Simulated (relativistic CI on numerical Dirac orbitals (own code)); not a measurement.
**Radial parameters of Am⁵³⁺**

These numbers are calculated, not measured: Dirac-Coulomb-Breit CI, orbitals from a KLI potential per configuration, a model potential for QED, unscaled Slater integrals (own radial code, finite nucleus).

Slater integrals F^k, G^k are unscaled and averaged over j, outside the closed core [Ar] 3d10; ζ comes from projecting the Hamiltonian with its Breit term on Σ l·s of the shell.

- 4s2 4p6 4d6: F^2(4d,4d) = 335050, F^4(4d,4d) = 228240, ζ(4d) = 216500 cm⁻¹; <r>(4d) = 0.2973, <r^2>(4d) = 0.1012 (bohr units).
- 4s2 4p6 4d5 4f: F^2(4d,4d) = 334880, F^4(4d,4d) = 228120, ζ(4d) = 216290, F^2(4d,4f) = 338930, F^4(4d,4f) = 219580, G^1(4d,4f) = 329530, G^3(4d,4f) = 232730, G^5(4d,4f) = 172700, ζ(4f) = 45659 cm⁻¹; <r>(4d) = 0.2975, <r^2>(4d) = 0.1013, <r>(4f) = 0.273, <r^2>(4f) = 0.08415 (bohr units).
- 4s2 4p5 4d7: ζ(4p) = 1.8371e+06, F^2(4d,4d) = 334990, F^4(4d,4d) = 228200, F^2(4p,4d) = 334800, G^1(4p,4d) = 411830, G^3(4p,4d) = 264110, ζ(4d) = 215950 cm⁻¹; <r>(4p) = 0.2964, <r^2>(4p) = 0.09989, <r>(4d) = 0.2973, <r^2>(4d) = 0.1012 (bohr units).

**Question.** Give the Racah parameters of the d shell in 4s2 4p6 4d6.

**Answer.** B = F²/49 − 5F⁴/441 = 4250 cm⁻¹ and C = 35F⁴/441 = 18115 cm⁻¹.

Averages of the first 10 configurations, taken without configuration mixing, which lowers the lowest level and can move excited configurations by several eV; other configurations of the list can lie among them:

| Configuration | Parity | States | Average energy above the lowest level (eV) |
| --- | --- | --- | --- |
| 4s2 4p6 4d6 | even | 210 | 113.5 |
| 4s2 4p6 4d5 4f | odd | 3528 | 449.5 |
| 4s2 4p5 4d7 | odd | 720 | 531.9 |
| 4s2 4p4 4d8 | even | 675 | 954.8 |
| 4s 4p6 4d7 | even | 240 | 937.8 |
| 4s 4p6 4d6 4f | odd | 5880 | 1270.7 |
| 4p6 4d8 | even | 45 | 1768.7 |
| 4s 4p5 4d8 | odd | 540 | 1354.1 |
| 4s2 4p6 4d5 5s | even | 504 | 1049.1 |
| 4s2 4p6 4d5 5d | even | 2520 | 1413.8 |

The calculation behind this took 1.4 s of wall time on one thread (processor not recorded).
